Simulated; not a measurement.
Neutral protactinium, configuration [Rn] 5f3 7s2 (not the ground configuration). Calculated with a radial shooting solver on a logarithmic mesh with Libxc functionals: Dirac Kohn-Sham, PBEsol, spin-unpolarised, spherical densities, finite nucleus; open shells fill j = l - 1/2 first; Fermi nuclear charge, rms radius 5.6995 fm.

Unscreened Slater integrals over Kohn-Sham orbitals (eV). Large and small components are both included.

integral,value
"F0(5f5/2,5f5/2)",14.225
"F2(5f5/2,5f5/2)",6.5886
"F4(5f5/2,5f5/2)",4.1688
"F0(5f5/2,7s1/2)",7.0690
"G3(5f5/2,7s1/2)",0.72079
"F0(5f5/2,6p3/2)",12.941
"F2(5f5/2,6p3/2)",5.9114
"G2(5f5/2,6p3/2)",4.4536
"G4(5f5/2,6p3/2)",3.1571
"F0(5f5/2,6p1/2)",14.062
"G2(5f5/2,6p1/2)",5.4055
"F0(7s1/2,7s1/2)",5.7300
"F0(7s1/2,6p3/2)",7.0539
"G1(7s1/2,6p3/2)",0.77850
"F0(7s1/2,6p1/2)",7.1574
"G1(7s1/2,6p1/2)",0.45102
"F0(6p3/2,6p3/2)",12.420
"F2(6p3/2,6p3/2)",6.7582
"F0(6p3/2,6p1/2)",13.208
"G2(6p3/2,6p1/2)",6.8051
"F0(6p1/2,6p1/2)",14.232

Time and hardware: the calculation behind this took 0.27 s (wall time) on one thread of Arm Neoverse V2. The host was shared with other jobs.
